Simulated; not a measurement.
A set of 12 reactions (group exchange), with CCSD(T)/CBS values in kJ/mol:

| reaction | ΔE |
| --- | --- |
| `O[SiH2]N[SiH3]` + BH₃ → `B[SiH2]N[SiH3]` + H₂O | 127.3 |
| `O[SiH2]N[SiH3]` + `[CH3][GaH2]` → `O[SiH2][CH2][GaH2]` + `N[SiH3]` | 37.0 |
| `O[Si](O)(O)[O][Ti]([Cl])([Cl])[Cl]` + CH₃NH₂ → `N[Si](O)(O)O` + `C[O][Ti]([Cl])([Cl])[Cl]` | 60.7 |
| `[F][Ge]([F])([SeH])[SeH]` + `C1CO1` → `[SeH]C1CO1` + `[F][GeH]([F])[SeH]` | 108.5 |
| `[F][Ge]([F])([SeH])[SeH]` + `NCBO` → `NCB(O)[SeH]` + `[F][GeH]([F])[SeH]` | 19.4 |
| `CO[SiH2][SiH2]O` + `BCC#C` → `B[SiH2][SiH2]O` + `C#CCOC` | 185.0 |
| `CO[SiH2][SiH2]O` + `OCC[SiH2]Cl` → `O[SiH2][SiH2][SiH2]Cl` + `COCCO` | 139.7 |
| `O[SiH2]N[SiH3]` + BH₃ → `B[SiH2]O` + `N[SiH3]` | 103.1 |
| `[F][Ge]([F])([SeH])[SeH]` + `OC(S)S` → `OC(S)(S)[SeH]` + `[F][GeH]([F])[SeH]` | 117.1 |
| `[F][Ge]([F])([SeH])[SeH]` + `C=CN=C` → `C=C/N=C\[SeH]` + `[F][GeH]([F])[SeH]` | 89.3 |
| `CO[SiH2][SiH2]O` + `CSC` → `CO[SiH2]C` + `CS[SiH2]O` | -132.1 |
| `CO[SiH2][SiH2]O` + `C=CCF` → `C=C[SiH2]O` + `CO[SiH2]CF` | -22.4 |

Program: an electronic-structure code. Geometries: PBE0-D4/def2-TZVP. ΔE: electronic, gas phase. CCSD(T)/CBS adds triple-zeta CCSD(T) − MP2 to the extrapolated MP2 energy (def2 sets, frozen cores). This one scheme is used for every species. Functionals use def2-TZVPP. B3LYP here is the variant with VWN-RPA as its local correlation; programs differ in this. For Ga, Ge, Se, Ti outer-core shells are correlated without core-valence functions, which leaves a few kJ/mol of doubt a bond. Scalar relativity is left out up to krypton. One conformer a species, not always the lowest. Close contacts that the SMILES don't draw, and that count in the energies: Ga···O 2.24 Å in `O[SiH2][CH2][GaH2]`.

Give the mean, mean absolute and largest difference (level minus CCSD(T)/CBS, kJ/mol) for: PBE-D4, PBE0-D4, B3LYP-D4, PBE0, B3LYP, HF/def2-TZVPP, MP2/def2-TZVPP, SCS-MP2/def2-TZVPP, CCSD/def2-TZVPP, HF/def2-QZVPP, MP2/def2-QZVPP, SCS-MP2/def2-QZVPP, MP2/CBS(def2), CCSD/CBS(def2). (Estimate.)

The program gave:
```
             level  mean  mean absolute  largest
            PBE-D4  -6.0           11.4    -23.9
           PBE0-D4  -2.5            7.9    -17.5
          B3LYP-D4   1.4            3.2      5.9
              PBE0  -3.0            8.5    -18.8
             B3LYP   0.6            5.5     11.2
     HF/def2-TZVPP   8.1            9.7     22.4
    MP2/def2-TZVPP   1.1            5.1     10.6
SCS-MP2/def2-TZVPP   1.5            4.6     12.8
   CCSD/def2-TZVPP   0.6            2.0      5.6
     HF/def2-QZVPP   8.4           10.3     23.2
    MP2/def2-QZVPP   1.7            5.8     11.9
SCS-MP2/def2-QZVPP   1.9            5.3     11.8
     MP2/CBS(def2)   1.9            6.1     13.8
    CCSD/CBS(def2)   1.4            1.7      3.6
```

The largest T1 diagnostic in the set is 0.024, for `C[O][Ti]([Cl])([Cl])[Cl]` (customary mark 0.02).

CCSD(T)/CBS is a level of theory with its own doubt, and the functionals carry their triple-zeta basis error, so these figures describe this set and don't rank the functionals.

Wall times of runs on species here (3 to 13 atoms): PBE-D4/def2-TZVPP single point (35 runs), 0.25 to 14 s each on 2 to 8 threads, plus one NVIDIA H100 GPU for one of the runs; PBE0-D4/def2-TZVPP single point (35 runs), 0.2 to 20 s each on 2 to 8 threads, plus one NVIDIA H100 GPU for one of the runs; CCSD(T)/def2-QZVPP single point (5 runs), 1.4 to 49 s each on 2 to 4 threads, plus one NVIDIA H100 GPU for 2 of the runs; MP2/def2-QZVPP single point (30 runs), 4.2 to 85 s each on 2 to 8 threads, plus one NVIDIA H100 GPU for 3 of the runs; CCSD(T)/def2-TZVPP single point (35 runs), 0.3 s to 10 min each on 2 to 8 threads, plus one NVIDIA H100 GPU for 5 of the runs; PBE0-D4/def2-TZVP vibrational analysis (30 runs), 0.8 s to 8.5 min each on 2 to 8 threads, plus one NVIDIA H100 GPU for 2 of the runs. They ran on various AMD EPYC, Arm Neoverse and Intel Xeon processors (where recorded). Some hosts and some GPUs were shared, and the program was a development build.
